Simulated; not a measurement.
Db II, configuration [Rn] 5f14 7s2 7p2 (not the ground configuration). Calculated with a radial shooting solver on a logarithmic mesh with Libxc functionals: scalar-relativistic Kohn-Sham, PBE, spin-unpolarised, spherical densities, finite nucleus; Fermi nuclear charge, rms radius 5.96 fm (estimated from 0.836 A^(1/3) + 0.57 fm).

Normalised radial functions P(r) = r R(r), r in bohr:

| r | 6s | 6p | 7s |
|---|---|---|---|
| 0.0006567 | 0.0887 | 0.0021 | 0.0330 |
| 0.0009044 | 0.1056 | 0.0035 | 0.0393 |
| 0.001245 | 0.1237 | 0.0057 | 0.0461 |
| 0.001729 | 0.1421 | 0.0095 | 0.0529 |
| 0.002381 | 0.1576 | 0.0154 | 0.0587 |
| 0.003279 | 0.1666 | 0.0248 | 0.0621 |
| 0.004515 | 0.1630 | 0.0393 | 0.0607 |
| 0.006218 | 0.1390 | 0.0610 | 0.0518 |
| 0.008563 | 0.0863 | 0.0916 | 0.0321 |
| 0.01189 | -0.0019 | 0.1318 | -0.0007 |
| 0.01637 | -0.1119 | 0.1730 | -0.0417 |
| 0.02254 | -0.2113 | 0.1987 | -0.0787 |
| 0.03105 | -0.2363 | 0.1778 | -0.0880 |
| 0.04275 | -0.1200 | 0.0769 | -0.0445 |
| 0.05888 | 0.1274 | -0.1001 | 0.0477 |
| 0.08174 | 0.3297 | -0.2573 | 0.1227 |
| 0.1126 | 0.1967 | -0.2033 | 0.0724 |
| 0.155 | -0.2510 | 0.1122 | -0.0947 |
| 0.2135 | -0.4457 | 0.3711 | -0.1641 |
| 0.294 | 0.0711 | 0.1305 | 0.0330 |
| 0.4048 | 0.6420 | -0.4170 | 0.2368 |
| 0.5575 | 0.2322 | -0.4469 | 0.0550 |
| 0.7739 | -0.7955 | 0.2844 | -0.3140 |
| 1.066 | -1.1550 | 0.9339 | -0.2782 |
| 1.468 | -0.7428 | 0.9335 | 0.1982 |
| 2.021 | -0.2535 | 0.5176 | 0.6385 |
| 2.784 | -0.0439 | 0.1671 | 0.6838 |
| 3.833 | -0.0033 | 0.0287 | 0.4108 |
| 5.321 | -0.0001 | 0.0020 | 0.1314 |
| 7.328 | 0.0000 | 0.0000 | 0.0215 |
| 10.09 | 0.0000 | 0.0000 | 0.0014 |

6s: eigenvalue -99.915 eV, 5 radial nodes at r = 0.0118, 0.0506, 0.131, 0.285, 0.601 bohr, <r> = 1.11 bohr, 90 % of the charge inside 1.57 bohr. 6p: eigenvalue -52.385 eV, 4 radial nodes at r = 0.0497, 0.141, 0.317, 0.695 bohr, <r> = 1.39 bohr, 90 % of the charge inside 1.99 bohr. 7s: eigenvalue -16.894 eV, 6 radial nodes at r = 0.0118, 0.0505, 0.131, 0.283, 0.584, 1.31 bohr, <r> = 2.74 bohr, 90 % of the charge inside 3.92 bohr.

The calculation behind this took 0.19 s of wall time on one thread (processor not recorded).
